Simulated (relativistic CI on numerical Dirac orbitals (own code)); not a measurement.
# Inner-shell lines of Cr XIV

Calculated at this level of theory: Dirac-Coulomb-Breit CI, KLI orbitals optimised for each configuration, QED by a radiative potential, valence Slater integrals scaled by 0.85 (own radial code, finite nucleus).

Configurations in the expansion (outside the closed core 1s2 2s2): 2p⁶3s, 2p⁵3s², 2p⁵3s3d, 2p⁵3s4s, 2p⁵3s3p, 2p⁶3p, 2p⁵3p4s. Levels of other configurations are missing.

The table holds the strongest lines. The upper levels have an inner-shell vacancy. Auger decay, open to those above the ionisation limit, is not computed, and radiative decays to configurations outside the model are missing too. Absolute energies can be off by a few tenths of a per cent, so close lines can change order. LS names give the leading component, which can be well under half, for lower levels too. Brackets number the levels in order of energy.

```csv
λ (Å),Upper,Lower,A (s⁻¹),gA (s⁻¹)
21.8813,2p⁵3s3p ⁴D5/2 [7],2p⁶3p ²P°3/2 [3],5.32e+10,3.19e+11
21.7907,2p⁵3s3p ⁴D3/2 [9],2p⁶3p ²P°1/2 [2],2.41e+11,9.66e+11
21.7718,2p⁵3s3p ⁴P5/2 [11],2p⁶3p ²P°3/2 [3],1.70e+11,1.02e+12
21.7672,2p⁵3s3p ²D3/2 [12],2p⁶3p ²P°3/2 [3],2.98e+11,1.19e+12
21.7419,2p⁵3s3p ²P1/2 [10],2p⁶3p ²P°1/2 [2],2.57e+11,5.13e+11
21.7023,2p⁵3s3p ²D3/2 [12],2p⁶3p ²P°1/2 [2],8.48e+10,3.39e+11
21.6773,2p⁵3s3p ⁴P1/2 [13],2p⁶3p ²P°3/2 [3],3.36e+11,6.71e+11
21.5296,2p⁵3s² ²P°3/2 [4],2p⁶3s ²S1/2 [1],4.95e+11,1.98e+12
21.4841,2p⁵3s3p ²P3/2 [16],2p⁶3p ²P°3/2 [3],1.82e+11,7.27e+11
21.4649,2p⁵3s3p ⁴D3/2 [15],2p⁶3p ²P°1/2 [2],2.20e+11,8.82e+11
21.4649,2p⁵3s3p ²D5/2 [18],2p⁶3p ²P°3/2 [3],2.57e+11,1.54e+12
21.4184,2p⁵3s3p ²S1/2 [17],2p⁶3p ²P°1/2 [2],3.09e+11,6.19e+11
21.3779,2p⁵3s3p ²D5/2 [19],2p⁶3p ²P°3/2 [3],2.62e+11,1.57e+12
21.3243,2p⁵3s3p ²P3/2 [20],2p⁶3p ²P°3/2 [3],1.23e+11,4.94e+11
21.262,2p⁵3s3p ²P3/2 [20],2p⁶3p ²P°1/2 [2],1.33e+11,5.30e+11
21.2104,2p⁵3s² ²P°1/2 [5],2p⁶3s ²S1/2 [1],5.03e+11,1.01e+12
21.1076,2p⁵3s3p ²P1/2 [21],2p⁶3p ²P°3/2 [3],2.52e+11,5.05e+11
21.0508,2p⁵3s3p ²D3/2 [22],2p⁶3p ²P°3/2 [3],1.47e+11,5.88e+11
19.1887,2p⁵3s3d ²P°1/2 [32],2p⁶3s ²S1/2 [1],3.17e+11,6.33e+11
19.157,2p⁵3s3d ²P°3/2 [34],2p⁶3s ²S1/2 [1],7.50e+11,3.00e+12
19.071,2p⁵3s3d ⁴D°1/2 [36],2p⁶3s ²S1/2 [1],2.14e+12,4.27e+12
19.0443,2p⁵3s3d ⁴D°3/2 [38],2p⁶3s ²S1/2 [1],1.70e+12,6.80e+12
18.9905,2p⁵3s3d ²D°3/2 [40],2p⁶3s ²S1/2 [1],2.40e+11,9.62e+11
18.8888,2p⁵3s3d ²D°3/2 [43],2p⁶3s ²S1/2 [1],3.66e+12,1.47e+13
18.7791,2p⁵3s3d ²P°1/2 [45],2p⁶3s ²S1/2 [1],1.67e+13,3.33e+13
18.742,2p⁵3s3d ²P°3/2 [46],2p⁶3s ²S1/2 [1],1.27e+13,5.08e+13
16.2688,2p⁵3p4s ²S1/2 [55],2p⁶3p ²P°1/2 [2],1.29e+11,2.58e+11
16.2428,2p⁵3p4s ²D3/2 [57],2p⁶3p ²P°1/2 [2],1.34e+11,5.37e+11
16.2425,2p⁵3s4s ⁴P°3/2 [48],2p⁶3s ²S1/2 [1],8.15e+10,3.26e+11
16.241,2p⁵3p4s ²D5/2 [60],2p⁶3p ²P°3/2 [3],1.57e+11,9.41e+11
16.1999,2p⁵3p4s ²P3/2 [63],2p⁶3p ²P°3/2 [3],9.22e+10,3.69e+11
16.0662,2p⁵3p4s ⁴D3/2 [66],2p⁶3p ²P°1/2 [2],9.30e+10,3.72e+11
16.0577,2p⁵3p4s ²D5/2 [68],2p⁶3p ²P°3/2 [3],9.04e+10,5.42e+11
16.0552,2p⁵3s4s ²P°3/2 [52],2p⁶3s ²S1/2 [1],6.98e+10,2.79e+11
16.0399,2p⁵3p4s ²D3/2 [70],2p⁶3p ²P°3/2 [3],7.20e+10,2.88e+11
```

Time and hardware: the calculation behind this took 0.28 s of wall time on one thread (processor not recorded).
